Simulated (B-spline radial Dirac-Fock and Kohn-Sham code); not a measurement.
# Total and shell-resolved photoionisation of Fr⁵⁺

System: Fr⁵⁺, configuration [Xe] 4f14 5d10 6s2 6p2.

Input file task.json (cfg lists n, l and occupation; rrms is the nuclear radius in fm):

```json
{"items": [{
  "Z": 87,
  "q": 5,
  "cfg": [[1, 0, 2], [2, 0, 2], [2, 1, 6], [3, 0, 2], [3, 1, 6], [3, 2, 10], [4, 0, 2], [4, 1, 6], [4, 2, 10], [4, 3, 14], [5, 0, 2], [5, 1, 6], [5, 2, 10], [6, 0, 2], [6, 1, 2]],
  "A": 223,
  "rrms": 5.6951,
  "do": ["binding", "quiet", "photo"],
  "hv": [60, 400, 553.0, 631.0, 800, 4000, 6000, 7850.0, 9251.7, 9450.0, 9480.0, 17479.3, 59318.2, 91800.0, 95600.0, 144000.0]
}]}
```

Run with: `python xray_run.py task.json out`

Calculated with an atomic code on a B-spline grid, using the independent-particle Dirac-Slater model, thresholds from Dirac-Fock.

Computed thresholds (eV): K 101188.9, L1 18704.4, L2 17964.6, L3 15089.3, M1 4718.3, M2 4385.9, M3 3727.3, M4 3195.6, M5 3060.5, N1 1220.1, N2 1072.7, N3 904.7, N4 666.7, N5 635.5, N6 322.0, N7 314.7, O1 299.4, O2 243.1, O3 207.3, O4 122.8, O5 117.8, P1 82.37, P2 67.77, P3 61.31.

| photon energy (eV) | total (b) | K (%) | L (%) | M (%) | N (%) | O (%) | P (%) |
| --- | --- | --- | --- | --- | --- | --- | --- |
| 400 | 4.281e+06 | – | – | – | 89.5 | 9.8 | 0.6 |
| 553 | 4.305e+06 | – | – | – | 91.7 | 7.9 | 0.4 |
| 631 | 3.643e+06 | – | – | – | 91.3 | 8.3 | 0.4 |
| 800 | 3.029e+06 | – | – | – | 91.8 | 7.8 | 0.3 |
| 4000 | 488000 | – | – | 75.1 | 21.4 | 3.3 | 0.2 |
| 6000 | 200200 | – | – | 77.2 | 19.3 | 3.4 | 0.2 |
| 7850 | 102200 | – | – | 76.9 | 19.3 | 3.6 | 0.2 |
| 9251.7 | 67470 | – | – | 76.7 | 19.4 | 3.7 | 0.2 |
| 9450 | 63930 | – | – | 76.7 | 19.4 | 3.7 | 0.3 |
| 9480 | 63410 | – | – | 76.7 | 19.4 | 3.7 | 0.3 |
| 17479.3 | 31310 | – | 58.6 | 31.6 | 8.0 | 1.6 | 0.1 |
| 59318.2 | 2035 | – | 75.8 | 18.3 | 4.7 | 1.1 | 0.1 |
| 91800 | 620.0 | – | 75.9 | 18.2 | 4.7 | 1.1 | 0.1 |
| 95600 | 555.0 | – | 75.9 | 18.2 | 4.7 | 1.1 | 0.1 |
| 144000 | 851.2 | 78.7 | 16.2 | 3.9 | 1.0 | 0.2 | 0.0 |
